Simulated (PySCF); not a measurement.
CH5N, charge +1, doublet, geometry from GFN2-xTB (a state made from the parent by changing its charge; the spin is typed, not shown lowest); DF-MP2/def2-SVP run with PySCF.

A correct input:

Here is a job for PySCF.
```python
from pyscf import gto, scf, mp

mol = gto.Mole()
mol.atom = '''
    C    -0.669206    0.087840    0.002323
    N     0.687021   -0.111315   -0.014297
    H    -1.224626   -0.712518   -0.487897
    H    -0.942811    1.079228   -0.425973
    H    -1.045985    0.254503    1.037411
    H     1.100847   -0.931003   -0.447075
    H     1.318665    0.561957    0.409675
'''
mol.basis = 'def2-svp'
mol.charge = 1
mol.spin = 1
mol.verbose = 4
mol.build()

mf = scf.UHF(mol)
mf = mf.density_fit(auxbasis='def2-universal-jkfit')
mf.kernel()

pt = mp.MP2(mf, frozen=2)
pt.kernel()
print('E(MP2) = %.10f' % pt.e_tot)
```

It converges to -95.14626 Eh.

Edit:
```diff
-pt = mp.MP2(mf, frozen=2)
-pt.kernel()
+pt = mp.MP2(mf)
+pt.kernel(2)
 print('E(MP2) = %.10f' % pt.e_tot)
```

### Question
What does the program do after this edit?

### Answer
The core count was passed to kernel() in place of the constructor. The run ends without an error, but with the wrong result: -95.15237 Eh against -95.14626 Eh for the correct input (-3.83 kcal/mol). Signs: MP2 correlation energy -0.2917 Eh in place of -0.2856 Eh.

Edit:
```diff
-pt = mp.MP2(mf, frozen=2)
+pt = mp.MP2(mf)
 pt.kernel()
```

### Question
What happens when this is run?

### Answer
frozen was left out, so core electrons are correlated in a valence basis. The run ends without an error, but with the wrong result: -95.15237 Eh against -95.14626 Eh for the correct input (-3.83 kcal/mol). Signs: MP2 correlation energy -0.2917 Eh in place of -0.2856 Eh.

Edit:
```diff
-pt = mp.MP2(mf, frozen=2)
+pt = mp.MP2(mf)
 pt.kernel()
+pt.frozen = 2
 print('E(MP2) = %.10f' % pt.e_tot)
```

### Question
What does the program do after this edit?

### Answer
frozen was set behind kernel(). The run ends without an error, but with the wrong result: -95.15237 Eh against -95.14626 Eh for the correct input (-3.83 kcal/mol). Signs: MP2 correlation energy -0.2917 Eh in place of -0.2856 Eh.

Edit:
```diff
-pt = mp.MP2(mf, frozen=2)
+pt = mp.MP2(mf, frozen=[1, 2])
 pt.kernel()
```

### Question
Predict the outcome of the edited job.

### Answer
The frozen orbitals were listed from 1, but PySCF counts from 0. The run ends without an error, but with the wrong result: -95.09197 Eh against -95.14626 Eh for the correct input (34.07 kcal/mol). Signs: MP2 correlation energy -0.2313 Eh in place of -0.2856 Eh.
